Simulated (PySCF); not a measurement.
Bonds to the group Y in Y-Sn(OCH3)3. Isolated molecules, 0 K electronic values unless said otherwise. Each species was relaxed from one start; no search for lower structures was made at this level. In the def2 sets, heavy atoms carry core potentials. Strings in code marks are SMILES.

All values below come from PySCF 2.14.0 with PBE0-D3(BJ)/def2-SVP. Delta-SCF ions had no search for a lower state. Excitations are Tamm–Dancoff values on a coarser integration grid. The basis has no diffuse functions, so Rydberg states are missing or too high.

| species | vertical ionisation energy (Delta-SCF) (eV) | HOMO (eV) | brightest of the four lowest singlets (TDA) (eV) | LUMO (eV) | T1 excitation (TDA) (eV) |
|---|---|---|---|---|---|
| Y = methyl (`[CH3][Sn]([O]C)([O]C)[O]C`) | 9.14 | -7.37 | ___ | -0.51 | 4.98 |
| Y = ethyl (`C[CH2][Sn]([O]C)([O]C)[O]C`) | 9.00 | ___ | 6.14 | -0.51 | 4.91 |
| Y = isopropyl | 8.89 | -7.27 | – | -0.54 | 4.81 |
| Y = tert-butyl | ___ | ___ | 5.38 | -0.58 | 4.67 |
| Y = benzyl (`[CH2]([Sn]([O]C)([O]C)[O]C)c1ccccc1`) | 8.43 | ___ | 5.08 | -0.97 | 3.86 |
| Y = trifluoromethyl | 9.62 | ___ | 5.95 | ___ | 4.59 |
| Y = 2,2,2-trifluoroethyl (`[Sn]([O]C)([O]C)([O]C)[CH2]C(F)(F)F`) | ___ | ___ | 6.15 | -0.93 | 4.84 |
| Y = cyclopentyl (`C[O][Sn]([O]C)([O]C)[CH]1CCCC1`) | 8.86 | -7.29 | – | -0.59 | 4.76 |

Problem. Complete the blanks.

Solution. 
- Y = methyl (`[CH3][Sn]([O]C)([O]C)[O]C`), brightest of the four lowest singlets (TDA) (eV): 6.22
- Y = ethyl (`C[CH2][Sn]([O]C)([O]C)[O]C`), HOMO (eV): -7.32
- Y = tert-butyl, vertical ionisation energy (Delta-SCF) (eV): 8.74
- Y = tert-butyl, HOMO (eV): -7.18
- Y = benzyl (`[CH2]([Sn]([O]C)([O]C)[O]C)c1ccccc1`), HOMO (eV): -6.92
- Y = trifluoromethyl, HOMO (eV): -7.91
- Y = trifluoromethyl, LUMO (eV): -1.33
- Y = 2,2,2-trifluoroethyl (`[Sn]([O]C)([O]C)([O]C)[CH2]C(F)(F)F`), vertical ionisation energy (Delta-SCF) (eV): 9.41
- Y = 2,2,2-trifluoroethyl (`[Sn]([O]C)([O]C)([O]C)[CH2]C(F)(F)F`), HOMO (eV): -7.70
